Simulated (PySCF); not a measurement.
The PySCF input below is for the sulfolan-2-yl radical with the C4–H8 bond stretched to 1.8 times its length. The questions ask for the first SCF solution, before any instability is followed.
```python
from pyscf import gto, scf

mol = gto.Mole()
mol.atom = '''
    O     1.205823    0.637038    1.264430
    S     0.597316    0.463778   -0.027910
    O     1.210889    1.144902   -1.138287
    C    -1.126853    0.814592    0.030437
    C    -1.900073   -0.428662   -0.030210
    C    -0.949493   -1.578014    0.338865
    C     0.366713   -1.318432   -0.361470
    H    -1.836246    2.585769   -0.228574
    H    -2.769753   -0.400090    0.634802
    H    -2.297540   -0.588655   -1.044897
    H    -0.777751   -1.562501    1.416426
    H    -1.378335   -2.542879    0.066763
    H     0.310411   -1.443787   -1.438798
    H     1.201420   -1.873523    0.050853
'''
mol.basis = 'sto-3g'
mol.charge = 0
mol.spin = 1
mol.verbose = 4
mol.build()

mf = scf.UHF(mol)
mf.kernel()
mo_i, mo_e, stable_i, stable_e = mf.stability(internal=True, external=True, return_status=True, nroots=6, tol=1e-6)
print('internally stable:', stable_i, ' externally stable:', stable_e)
if not stable_i:
    umf = mf.copy()
    umf.scf_summary = {}
    umf.kernel(umf.make_rdm1(mo_i, mf.mo_occ))
```

Problem. Give the dipole moment at the level HF/STO-3G (PySCF).

Solution. 4.76 D

Problem. What is the computed Mulliken (on the basis functions themselves) charges in atom order (HF/STO-3G)?

Solution. O1 -0.56, S2 1.19, O3 -0.57, C4 -0.12, C5 -0.14, C6 -0.11, C7 -0.23, H8 0.04, H9 0.08, H10 0.07, H11 0.08, H12 0.08, H13 0.09, H14 0.09

Problem. What is the computed nuclear repulsion energy (HF/STO-3G)?

Solution. 415.4357 Eh

Problem. What is the computed HOMO energy (HF/STO-3G)?

Solution. -7.04 eV

These values belong to the first SCF solution, at -693.924 Eh, which is internally unstable and not the ground state. Following the instability leads to a lower UHF state at -693.987 Eh, with ⟨S²⟩ = 1.50 instead of 0.79.
